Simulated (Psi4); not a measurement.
Here is a job for Psi4.
```
memory 2 GB

molecule {
0 1
  Si    1.35510057    0.08514925   -0.29001606
  F     2.15711087    0.12075900    1.10944568
  Si   -0.86502522   -0.08820021    0.23921756
  F    -1.51220900   -1.28119597   -0.61677143
  F    -1.65874776    1.16450325   -0.37331217
  H     1.75208731    1.32567441   -0.95087467
  H     1.92109560   -1.06744122   -0.98578491
  H    -1.40962456   -0.25211627    1.57357964
}

set basis def2-svp
set freeze_core true

energy('fno-ccsd(t)')
print_variables()
```

Task: What total energy does FNO-CCSD(T)/def2-SVP (Psi4) give?

Result: -878.4486 Eh

Task: Estimate the coupled-cluster correlation energy (without the perturbative part) that FNO-CCSD(T)/def2-SVP returns for this input.

Result: -0.7734 Eh

Task: What number of basis functions does FNO-CCSD(T)/def2-SVP give?

Result: 93
